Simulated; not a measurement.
Worked example: the barrier

An elementary step of CH₉ClSi₂, singlet (CH₆Si ([CH3][SiH3]) + SiH₃Cl ([SiH3][Cl]) → CH₆Si ([CH3][SiH3]) + SiH₃Cl ([SiH3][Cl]); bonds formed: Si1–C7, Cl2–Si6; bonds broken: Si1–Cl2, Si6–C7). “Start” is the structure reached by relaxing down from the saddle towards the reactants; PBE0-D4/def2-TZVP structures. The saddle:

Si1  (-0.950, -0.543, -1.020)
Cl2  (0.992, -1.908, -0.216)
H3  (-0.607, -1.091, -2.348)
H4  (-1.884, 0.586, -1.345)
H5  (-1.732, -1.379, -0.091)
Si6  (0.475, -0.078, 1.416)
C7  (0.376, 0.906, -0.393)
H8  (1.863, -0.285, 1.875)
H9  (-0.571, -1.001, 1.893)
H10  (0.098, 1.233, 2.043)
H11  (0.622, 0.713, -1.455)
H12  (1.433, 0.978, -0.069)
H13  (-0.114, 1.869, -0.290)
(Å)

Program: an electronic-structure code. Basis: def2-TZVPP and def2-QZVPP. Cores are frozen in the correlated methods.

Energies in eV:

| quantity | saddle | start |
| --- | --- | --- |
| Hartree–Fock, triple zeta (X = 3) | -29400.12252 | -29403.74797 |
| Hartree–Fock, quadruple zeta (X = 4) | -29401.03119 | -29404.65521 |
| MP2 correlation, X = 3 | -18.42346 | -17.51947 |
| MP2 correlation, X = 4 | -19.84442 | -18.89978 |
| CCSD(T) correlation, X = 3 | -21.08433 | -20.27036 |

Q: Work out the barrier at the basis limit: extrapolate Hartree–Fock as E(X) = E∞ + A exp(−7.88 √X) and the MP2 correlation as E(X) = E∞ + B X^−2.97 (the exponents that Neese and Valeev fitted for def2-TZVPP and QZVPP), then add CCSD(T) − MP2 in triple zeta.

A: Each step is linear, so take the differences first (saddle − start): Hartree–Fock 3.62545 (X = 3) and 3.62402 (X = 4); MP2 correlation -0.90399 and -0.94464; CCSD(T) correlation -0.81397.
Two points give E∞ = E(4) + w [E(4) − E(3)], with w = 1/(exp(7.88 (2 − √3)) − 1) = 0.1377 for Hartree–Fock and w = 1/((4/3)^2.97 − 1) = 0.7407 for the correlation.
Hartree–Fock: 3.62402 + 0.1377 × (-0.00143) = 3.6238 eV.
MP2 correlation: -0.94464 + 0.7407 × (-0.04065) = -0.9747 eV.
CCSD(T) − MP2: -0.81397 − (-0.90399) = 0.0900 eV.
Sum: 3.6238 + (-0.9747) + 0.0900 = 2.7391 eV, or 63.17 kcal/mol. Plain CCSD(T) in triple zeta gives 2.8115 eV, so the larger basis shifts the result by -0.0724 eV.

No T1 diagnostic of these runs exceeds 0.011.

Ligand swaps between two centres remove the fluorinated layer in thermal atomic layer etching, and scramble precursors in the gas phase.

Labels in which every atom is bracketed show which atoms are joined, not bond orders.

For scale, one of the runs: CCSD(T)/def2-TZVPP, 283 basis functions, launched by `dft run in.yaml --threads 8 --pin off --events-out ev --progress --plain --max-ram 19148MiB`. Hardware: 8 CPU threads of an Arm Neoverse V1, shared host. Wall time 110 s; peak host memory 7.5 GiB.
